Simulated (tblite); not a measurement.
Species: C9H7N.
Bonds: C1–C2 (triple), C2–C3, C3–C4 (triple), C4–C5, C5–N6, N6–C7 (aromatic), C7–C8 (aromatic), C8–C9 (aromatic), C9–C10 (aromatic), N6–C10 (aromatic). Hydrogens: H11 on C1; H12, H13 on C5; H14 on C7; H15 on C8; H16 on C9; H17 on C10.

Structure optimised with GFN2-xTB, isolated species.

**Question.** List the bond lengths, angles and torsions at this level.

**Answer.** 
```
           bond  length (pm)     order
          C1≡C2        120.4    triple
          C2–C3        135.9    single
          C3≡C4        120.6    triple
          C4–C5        145.2    single
          C5–N6        144.2    single
  N6–C7, N6–C10        135.9  aromatic
  C7–C8, C9–C10        136.7  aromatic
          C8–C9        140.9  aromatic
         C1–H11        104.8    single
 C5–H12, C5–H13        109.7    single
C7–H14, C10–H17        107.3    single
 C8–H15, C9–H16        107.2    single
```

Bonds in one row agree within 1 pm and their mean is given. Orders are formal, as drawn. A selection of angles:
```
    angle  degrees
 C1–C2–C3    179.8
 C2–C3–C4    178.3
 C3–C4–C5    176.7
 C4–C5–N6    111.4
 C5–N6–C7    125.5
C7–N6–C10    108.8
 N6–C7–C8    108.5
 C7–C8–C9    107.1
```

Torsions: C4–C5–N6–C7 88° (synclinal).

The C–C distances run from 1.204 Å (C1≡C2, drawn triple) to 1.452 Å (C4–C5, drawn single), a spread of 0.248 Å. The 3 C–N bonds span 1.359 Å (N6–C10, aromatic) to 1.442 Å (C5–N6, drawn single), a spread of 0.083 Å. N6 (pyrrole-type nitrogen) is planar (angles 125.5°, 125.5° and 108.8°, sum 359.9°, 0.03 Å off the plane of its three neighbours). The 5-membered ring N6–C7–C8–C9–C10 has internal angles of 107.1° to 108.8° (sum 540°, against 540° for a flat polygon); it is planar, 0.00 Å rms from its mean plane, widest ring torsion 1°.

Point group: Cs (tolerance 0.08 Å). Its lowest GFN2-xTB frequency is 15 cm⁻¹, too small to tell a flat minimum from a shallow saddle. One conformer, not necessarily the lowest.

All values are computed, not measured.

Wall times with 17 atoms in the input: GFN2-xTB geometry optimisation, 0.41 s; GFN2-xTB harmonic vibrations run, 0.61 s. They ran on one thread of Arm Neoverse V1. Each time covers all that its run computed. The hosts were shared with other jobs.
